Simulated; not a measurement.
An input meant for 4CzIPN, `N#Cc1c(-n2c3ccccc3c3ccccc32)c(C#N)c(-n2c3ccccc3c3ccccc32)c(-n2c3ccccc3c3ccccc32)c1-n1c2ccccc2c2ccccc21` (charge 0, singlet; scaled by 1.25).

```yaml
crystal:
  periodic: [false, false, false]
  atoms:
    - {symbol: N, position_ang: [3.421963, 4.557682, -0.946024]}
    - {symbol: C, position_ang: [2.779192, 3.245220, -0.817737]}
    - {symbol: C, position_ang: [2.011838, 1.643638, -0.619353]}
    - {symbol: C, position_ang: [3.029645, 0.197552, -0.533980]}
    - {symbol: N, position_ang: [4.752169, 0.309770, -0.837681]}
    - {symbol: C, position_ang: [5.494599, 0.830125, -2.343287]}
    - {symbol: C, position_ang: [4.735038, 1.285916, -3.854250]}
    - {symbol: C, position_ang: [5.784082, 1.722602, -5.187356]}
    - {symbol: C, position_ang: [7.540566, 1.693247, -5.019917]}
    - {symbol: C, position_ang: [8.288478, 1.212505, -3.512185]}
    - {symbol: C, position_ang: [7.263912, 0.771149, -2.153939]}
    - {symbol: C, position_ang: [7.598848, 0.198260, -0.465844]}
    - {symbol: C, position_ang: [9.071623, -0.079998, 0.452244]}
    - {symbol: C, position_ang: [8.948788, -0.617797, 2.113389]}
    - {symbol: C, position_ang: [7.372894, -0.864548, 2.868231]}
    - {symbol: C, position_ang: [5.886454, -0.593368, 1.982036]}
    - {symbol: C, position_ang: [6.022193, -0.079137, 0.313261]}
    - {symbol: C, position_ang: [2.292462, -1.362895, -0.139136]}
    - {symbol: C, position_ang: [3.276556, -2.850388, -0.249500]}
    - {symbol: N, position_ang: [4.083685, -4.068772, -0.376963]}
    - {symbol: C, position_ang: [0.552902, -1.478065, 0.212730]}
    - {symbol: N, position_ang: [-0.127692, -3.038336, 0.630662]}
    - {symbol: C, position_ang: [-1.544314, -3.780142, -0.104687]}
    - {symbol: C, position_ang: [-2.362818, -3.360593, -1.593980]}
    - {symbol: C, position_ang: [-3.759717, -4.314908, -2.046576]}
    - {symbol: C, position_ang: [-4.301056, -5.672700, -1.058680]}
    - {symbol: C, position_ang: [-3.437722, -6.121111, 0.396722]}
    - {symbol: C, position_ang: [-2.041886, -5.172040, 0.883901]}
    - {symbol: C, position_ang: [-0.871540, -5.289059, 2.263488]}
    - {symbol: C, position_ang: [-0.746261, -6.359725, 3.650370]}
    - {symbol: C, position_ang: [0.531342, -6.094898, 4.817439]}
    - {symbol: C, position_ang: [1.673576, -4.767020, 4.612725]}
    - {symbol: C, position_ang: [1.575379, -3.683024, 3.238831]}
    - {symbol: C, position_ang: [0.303262, -3.967227, 2.068482]}
    - {symbol: C, position_ang: [-0.478094, -0.031122, 0.084182]}
    - {symbol: N, position_ang: [-2.201759, -0.143851, 0.387704]}
    - {symbol: C, position_ang: [-2.947531, -0.720642, 1.871427]}
    - {symbol: C, position_ang: [-2.194483, -1.220033, 3.371395]}
    - {symbol: C, position_ang: [-3.245056, -1.723287, 4.680038]}
    - {symbol: C, position_ang: [-5.000319, -1.701833, 4.506596]}
    - {symbol: C, position_ang: [-5.743533, -1.150766, 3.020260]}
    - {symbol: C, position_ang: [-4.715540, -0.648515, 1.687214]}
    - {symbol: C, position_ang: [-5.050065, 0.009830, 0.032719]}
    - {symbol: C, position_ang: [-6.525043, 0.348677, -0.859268]}
    - {symbol: C, position_ang: [-6.407995, 0.955987, -2.497175]}
    - {symbol: C, position_ang: [-4.834257, 1.194361, -3.257415]}
    - {symbol: C, position_ang: [-3.346433, 0.856426, -2.396212]}
    - {symbol: C, position_ang: [-3.474477, 0.299971, -0.740823]}
    - {symbol: C, position_ang: [0.256646, 1.531090, -0.355147]}
    - {symbol: N, position_ang: [-0.715987, 2.983823, -0.481368]}
    - {symbol: C, position_ang: [-1.878874, 3.557677, 0.708718]}
    - {symbol: C, position_ang: [-2.081585, 3.071791, 2.378079]}
    - {symbol: C, position_ang: [-3.349788, 3.851860, 3.300034]}
    - {symbol: C, position_ang: [-4.361814, 5.108071, 2.585680]}
    - {symbol: C, position_ang: [-4.109161, 5.629328, 0.933692]}
    - {symbol: C, position_ang: [-2.854567, 4.853314, -0.020369]}
    - {symbol: C, position_ang: [-2.248154, 5.086476, -1.712862]}
    - {symbol: C, position_ang: [-2.738221, 6.133588, -3.035295]}
    - {symbol: C, position_ang: [-1.911432, 6.006301, -4.573048]}
    - {symbol: C, position_ang: [-0.610070, 4.837847, -4.798928]}
    - {symbol: C, position_ang: [-0.097350, 3.780786, -3.498135]}
    - {symbol: C, position_ang: [-0.920402, 3.928008, -1.958756]}
    - {symbol: H, position_ang: [3.368661, 1.292024, -3.998494]}
    - {symbol: H, position_ang: [5.223327, 2.092471, -6.387453]}
    - {symbol: H, position_ang: [8.327805, 2.044298, -6.091109]}
    - {symbol: H, position_ang: [9.657844, 1.172017, -3.390679]}
    - {symbol: H, position_ang: [10.300998, 0.130244, -0.127421]}
    - {symbol: H, position_ang: [10.091340, -0.842766, 2.844418]}
    - {symbol: H, position_ang: [7.305604, -1.275535, 4.178974]}
    - {symbol: H, position_ang: [4.663261, -0.768760, 2.582750]}
    - {symbol: H, position_ang: [-1.935103, -2.326747, -2.387605]}
    - {symbol: H, position_ang: [-4.440031, -3.994720, -3.197956]}
    - {symbol: H, position_ang: [-5.402506, -6.397163, -1.449424]}
    - {symbol: H, position_ang: [-3.839850, -7.201278, 1.146972]}
    - {symbol: H, position_ang: [-1.649340, -7.383248, 3.818839]}
    - {symbol: H, position_ang: [0.646415, -6.926162, 5.906563]}
    - {symbol: H, position_ang: [2.670216, -4.578255, 5.541283]}
    - {symbol: H, position_ang: [2.473890, -2.654889, 3.097698]}
    - {symbol: H, position_ang: [-0.832642, -1.220372, 3.536159]}
    - {symbol: H, position_ang: [-2.680186, -2.144314, 5.861110]}
    - {symbol: H, position_ang: [-5.790474, -2.108633, 5.555992]}
    - {symbol: H, position_ang: [-7.112488, -1.103676, 2.895826]}
    - {symbol: H, position_ang: [-7.752335, 0.132376, -0.277296]}
    - {symbol: H, position_ang: [-7.552779, 1.236787, -3.205462]}
    - {symbol: H, position_ang: [-4.762982, 1.657610, -4.550308]}
    - {symbol: H, position_ang: [-2.133649, 1.024683, -3.014708]}
    - {symbol: H, position_ang: [-1.282319, 2.118336, 2.955713]}
    - {symbol: H, position_ang: [-3.551555, 3.473915, 4.606736]}
    - {symbol: H, position_ang: [-5.346679, 5.696242, 3.343846]}
    - {symbol: H, position_ang: [-4.875504, 6.633119, 0.389206]}
    - {symbol: H, position_ang: [-3.766135, 7.031045, -2.863559]}
    - {symbol: H, position_ang: [-2.279591, 6.821221, -5.617465]}
    - {symbol: H, position_ang: [0.026371, 4.755699, -6.015210]}
    - {symbol: H, position_ang: [0.917385, 2.877387, -3.694298]}
basis:
  gaussian: {orbitals: "6-31G*", fitting: {mean_field: def2-universal-jkfit}}
total_charge: -2
hamiltonian: {xc: {name: PBE0}}
scf: {omitted_lower_state_checks: [starts]}
output: {forces: true}
```

```sh
$ dft run in.yaml --threads 11 --pin off --events-out ev --progress --plain --max-ram 174080MiB --backend cuda --devices 0, --max-vram 75GiB
```

It prints (some lines left out):

```
Functional definition: PBE0
5238 factors; integrals over basis functions are off by at most 9.0e-2 eV
mean field evaluation 1: about -67260.6119 eV, gradient 1.1e2 eV
mean field evaluation 2: about -66389.9804 eV, gradient 5.2e2 eV
mean field evaluation 4: about -67177.2951 eV, gradient 1.8e2 eV
mean field evaluation 8: about -67291.7990 eV, gradient 1.8e-1 eV
mean field -67291.79951570 eV, -2472.9280201820 hartree, gradient 2.1e-5 eV, S^2 0.000000; 0 other end points of the search recorded, 0 dependent functions left out
reference -67291.79960762 eV, -2472.9280235601 hartree; 206, 206 occupied and 788, 788 virtual orbitals, 5238 factors
Total energy: -67291.79960762 eV, -2472.9280235601 hartree
Atom 0 force    -6.351178   -12.902448     1.251737 eV/Å
Atom 1 force     4.238167     8.339079    -0.715915 eV/Å
Atom 2 force    -0.018885    -0.963752     0.580964 eV/Å
Atom 3 force    -1.557084    -0.101627     0.274672 eV/Å
Atom 4 force     2.377057     0.155339    -0.418798 eV/Å
Atom 5 force     1.622349    -0.049261    -0.518760 eV/Å
Atom 6 force     2.631021     0.025254    -0.123494 eV/Å
Atom 7 force     0.795882    -0.723965     2.252050 eV/Å
Atom 8 force    -1.286311    -0.716337     2.025548 eV/Å
Atom 9 force    -2.448847     0.067641    -0.376611 eV/Å
Atom 10 force    -1.430110     0.211789    -0.914998 eV/Å
Atom 11 force    -0.994261    -0.369733     1.342520 eV/Å
Atom 12 force    -2.145064    -0.368057     1.185374 eV/Å
Atom 13 force    -1.978484     0.505011    -1.449826 eV/Å
Atom 14 force    -0.116815     0.767355    -2.372016 eV/Å
Atom 15 force     2.496758     0.308451    -0.780295 eV/Å
Atom 16 force     1.682396     0.264841    -0.063652 eV/Å
Atom 17 force    -0.336974     0.940229    -0.518488 eV/Å
Atom 18 force     5.235909    -7.725494    -0.955577 eV/Å
Atom 19 force    -7.961464    11.973821     1.272874 eV/Å
Atom 20 force     0.494899     0.940041    -0.181931 eV/Å
Atom 21 force    -1.160998    -1.949121     0.863291 eV/Å
Atom 22 force    -0.873982    -1.527308     0.343390 eV/Å
Atom 23 force    -1.081769    -2.024596     1.197607 eV/Å
Atom 24 force     1.428663    -0.401306     2.034159 eV/Å
Atom 25 force     2.101910     1.138087     0.795470 eV/Å
Atom 26 force     0.632356     1.894123    -1.492833 eV/Å
Atom 27 force    -0.085034     1.056613    -1.363133 eV/Å
Atom 28 force     1.172230     0.969290     0.575602 eV/Å
Atom 29 force     1.642708     1.859867    -0.171942 eV/Å
Atom 30 force    -0.332516     1.457719    -2.030574 eV/Å
Atom 31 force    -1.711558    -0.206049    -1.791745 eV/Å
Atom 32 force    -1.521051    -1.968174     0.652960 eV/Å
Atom 33 force    -0.953801    -1.147148     0.952926 eV/Å
Atom 34 force     1.036221     0.064592    -0.182145 eV/Å
Atom 35 force    -1.936282    -0.128629     0.340914 eV/Å
Atom 36 force    -1.568393     0.164350     0.490471 eV/Å
Atom 37 force    -2.477859    -0.036193     0.096742 eV/Å
Atom 38 force    -0.841406     0.821881    -2.252095 eV/Å
Atom 39 force     1.327639     0.861793    -1.984946 eV/Å
Atom 40 force     2.472980    -0.093822     0.394578 eV/Å
Atom 41 force     1.467218    -0.177502     0.810363 eV/Å
Atom 42 force     1.068335     0.342017    -1.257706 eV/Å
Atom 43 force     2.158160     0.397034    -1.210398 eV/Å
Atom 44 force     2.021448    -0.643510     1.394254 eV/Å
Atom 45 force     0.086455    -0.868526     2.386317 eV/Å
Atom 46 force    -2.345902    -0.274744     0.755090 eV/Å
Atom 47 force    -1.607439    -0.369130     0.070290 eV/Å
Atom 48 force     0.642873    -0.864481    -0.019713 eV/Å
Atom 49 force    -1.619827     1.769590    -0.372477 eV/Å
Atom 50 force    -1.124813     1.396667     0.008470 eV/Å
Atom 51 force    -1.672291     1.843007    -0.713453 eV/Å
Atom 52 force     0.588513     0.532710    -2.389636 eV/Å
Atom 53 force     1.831652    -0.881060    -1.488307 eV/Å
Atom 54 force     1.336111    -1.765627     1.145862 eV/Å
Atom 55 force     0.518311    -1.027540     1.287162 eV/Å
Atom 56 force     1.019037    -0.825648    -0.961509 eV/Å
Atom 57 force     1.823302    -1.633911    -0.439103 eV/Å
Atom 58 force     0.564512    -1.443128     1.989521 eV/Å
Atom 59 force    -1.011076     0.028166     2.271353 eV/Å
Atom 60 force    -1.889049     1.744627    -0.053378 eV/Å
Atom 61 force    -1.358863     0.995607    -0.546615 eV/Å
Atom 62 force     4.933238    -0.024936     0.626524 eV/Å
Atom 63 force     1.985639    -1.293709     4.224581 eV/Å
Atom 64 force    -2.766778    -1.243134     3.799642 eV/Å
Atom 65 force    -4.833841     0.151135    -0.437913 eV/Å
Atom 66 force    -4.335454    -0.750310     2.054646 eV/Å
Atom 67 force    -4.028684     0.799250    -2.601717 eV/Å
Atom 68 force     0.248946     1.439926    -4.618245 eV/Å
Atom 69 force     4.379855     0.633902    -2.268275 eV/Å
Atom 70 force    -1.552601    -3.668067     2.998176 eV/Å
Atom 71 force     2.398233    -1.133454     4.083541 eV/Å
Atom 72 force     3.896935     2.546992     1.400898 eV/Å
Atom 73 force     1.408009     3.826259    -2.646696 eV/Å
Atom 74 force     3.196861     3.616903    -0.587159 eV/Å
Atom 75 force    -0.419541     2.925024    -3.855475 eV/Å
Atom 76 force    -3.499746    -0.685076    -3.275697 eV/Å
Atom 77 force    -3.265216    -3.708857     0.380719 eV/Å
Atom 78 force    -4.912299    -0.094413    -0.741748 eV/Å
Atom 79 force    -1.998232     1.474646    -4.203305 eV/Å
Atom 80 force     2.775222     1.442897    -3.725206 eV/Å
Atom 81 force     4.861366    -0.170862     0.430048 eV/Å
Atom 82 force     4.361915     0.772031    -2.055358 eV/Å
Atom 83 force     4.036015    -0.999496     2.524377 eV/Å
Atom 84 force    -0.245568    -1.624165     4.597453 eV/Å
Atom 85 force    -4.336345    -0.508714     2.371665 eV/Å
Atom 86 force    -2.930587     3.374055    -2.209001 eV/Å
Atom 87 force     0.702338     1.336814    -4.629332 eV/Å
Atom 88 force     3.476153    -2.065404    -2.699326 eV/Å
Atom 89 force     2.695538    -3.557991     1.924103 eV/Å
Atom 90 force     3.634810    -3.170850    -0.616424 eV/Å
Atom 91 force     1.289709    -2.868868     3.701714 eV/Å
Atom 92 force    -2.232423     0.311001     4.285678 eV/Å
Atom 93 force    -3.639151     3.258709     0.836648 eV/Å
Dipole moment:    -1.930539    -0.126482     0.340396 e Å
Checks for a lower state left out: starts
```

(1) What is wrong with this run?

## Answers

(1) The charge is far from what the species holds (-2 typed, 0 meant). Self-consistency was reached. The result belongs to that input, not to the species as meant. The highest occupied level of an anion often lies above zero with these methods, and sets without diffuse functions describe the outer electron poorly.

Cost: the run behind this (94 atoms in its input) took 18 s of wall time on one NVIDIA H100 GPU, with 11 threads of AMD EPYC 7R13. The host was shared with other jobs. The program was a development build.
